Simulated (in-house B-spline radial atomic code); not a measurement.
Whole-atom quantities along the 13-electron series, configuration [Ne] 3s2 3p1. Computed with a B-spline radial code for spherical atoms: non-relativistic Hartree-Fock, average of the configuration, point nuclei.

This level leaves out relativity, spin-orbit splitting included, which matters for heavy ions.

| ion | Z | E/Z² (Eh) | Σ<r²> (bohr²) | n(0)/Z³ (bohr⁻³) | Lamb diamagnetic shielding (ppm) | repulsion over attraction |
| --- | --- | --- | --- | --- | --- | --- |
| Er55+ | 68 | -2.0012 | 0.22488 | 0.71602 | 5023.97 | 0.038415 |
| Tm56+ | 69 | -2.0035 | 0.21778 | 0.71635 | 5100.89 | 0.037874 |
| Yb57+ | 70 | -2.0058 | 0.21101 | 0.71667 | 5177.81 | 0.037349 |
| Lu58+ | 71 | -2.0079 | 0.20455 | 0.71698 | 5254.73 | 0.036837 |
| Hf59+ | 72 | -2.0101 | 0.19839 | 0.71728 | 5331.65 | 0.03634 |
| Ta60+ | 73 | -2.0122 | 0.1925 | 0.71758 | 5408.57 | 0.035855 |
| W61+ | 74 | -2.0142 | 0.18687 | 0.71787 | 5485.49 | 0.035384 |
| Re62+ | 75 | -2.0162 | 0.18148 | 0.71815 | 5562.41 | 0.034924 |
| Os63+ | 76 | -2.0181 | 0.17632 | 0.71842 | 5639.33 | 0.034477 |
| Ir64+ | 77 | -2.0199 | 0.17138 | 0.71869 | 5716.25 | 0.03404 |
| Pt65+ | 78 | -2.0218 | 0.16665 | 0.71895 | 5793.17 | 0.033615 |
| Au66+ | 79 | -2.0236 | 0.1621 | 0.7192 | 5870.09 | 0.0332 |
| Hg67+ | 80 | -2.0253 | 0.15775 | 0.71945 | 5947.01 | 0.032795 |
| Tl68+ | 81 | -2.027 | 0.15356 | 0.71969 | 6023.93 | 0.0324 |
| Pb69+ | 82 | -2.0286 | 0.14954 | 0.71993 | 6100.85 | 0.032014 |
| Bi70+ | 83 | -2.0303 | 0.14568 | 0.72016 | 6177.77 | 0.031637 |
| Po71+ | 84 | -2.0318 | 0.14196 | 0.72038 | 6254.69 | 0.031269 |
| At72+ | 85 | -2.0334 | 0.13838 | 0.7206 | 6331.61 | 0.03091 |
| Rn73+ | 86 | -2.0349 | 0.13494 | 0.72082 | 6408.53 | 0.030559 |
| Fr74+ | 87 | -2.0364 | 0.13163 | 0.72103 | 6485.45 | 0.030215 |
| Ra75+ | 88 | -2.0378 | 0.12843 | 0.72123 | 6562.36 | 0.029879 |

With what power of Z does the column «Σ<r²> (bohr²)» change over this range?

A fit of the logarithm of its size against log Z from Z = 68 to 88 has slope -2.17. Unscreened non-relativistic hydrogenic orbitals would give -2.

Run times: 21 timed runs behind this took 0.02 to 0.04 s of wall time each (median 0.04 s), on one thread (processor not recorded).
